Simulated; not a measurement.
Task: Species: the rutherfordium ion Rf5+. Configuration: [Rn] 5f13 (the NIST ground configuration). All-electron calculation, Dirac Kohn-Sham, PBE, spin-unpolarised, spherical densities, finite nucleus; open shells are shared between the two j in proportion to 2j + 1; Fermi nuclear charge, rms radius 5.95 fm (estimated from 0.836 A^(1/3) + 0.57 fm). Program: a radial shooting solver on a logarithmic mesh with Libxc functionals. Some entries of the table are withheld. Estimate them.

orbital     occ.  eigenvalue (eV)  r(max) (bohr)  <r^2> (bohr^2)
1s1/2          2        -157180.4       0.006357       0.0001814
2s1/2          2        -30884.49        0.03978        0.002613
2p1/2          2        -29975.08        0.02712        0.001736
2p3/2          4        -22783.57        0.03777        0.002888
3s1/2          2        -8133.809         0.1133         0.01705
3p1/2          2        -7702.246         0.1039         0.01506
3p3/2          4        -5993.220         0.1247         0.02105
3d3/2          4        -5316.232        0.09487         0.01555
3d5/2          6        -4998.764         0.1002         0.01710
4s1/2          2        -2259.167         0.2510             (1)
4p1/2          2              (2)         0.2457         0.07571
4p3/2          4              (3)         0.2845          0.1007
4d3/2          4        -1260.713         0.2708         0.09709
4d5/2          6        -1179.027         0.2813          0.1045
4f5/2          6        -755.4669         0.2329         0.09255
4f7/2          8        -732.2540         0.2374         0.09590
5s1/2          2        -579.7393         0.5065          0.3095
5p1/2          2        -492.6172         0.5145             (4)
5p3/2          4        -365.9639         0.5903             (5)
5d3/2          4              (6)         0.6192             (7)
5d5/2          6              (8)         0.6421             (9)
6s1/2          2        -133.0749          1.043           1.412
6p1/2          2        -105.1178           (10)           1.675
6p3/2          4         -82.5559           (11)           2.338
5f5/2    5.57143         -76.5799         0.7307          0.9498
5f7/2    7.42857         -73.4321         0.7457           1.001

Result: 
(1) 4s1/2 <r^2> (bohr^2): 0.07726
(2) 4p1/2 eigenvalue (eV): -2054.330
(3) 4p3/2 eigenvalue (eV): -1582.271
(4) 5p1/2 <r^2> (bohr^2): 0.3264
(5) 5p3/2 <r^2> (bohr^2): 0.4339
(6) 5d3/2 eigenvalue (eV): -238.6031
(7) 5d3/2 <r^2> (bohr^2): 0.5117
(8) 5d5/2 eigenvalue (eV): -220.0331
(9) 5d5/2 <r^2> (bohr^2): 0.5538
(10) 6p1/2 r(max) (bohr): 1.114
(11) 6p3/2 r(max) (bohr): 1.311

Run time: the run behind this took 0.2 s (wall time) on one thread (processor not recorded).
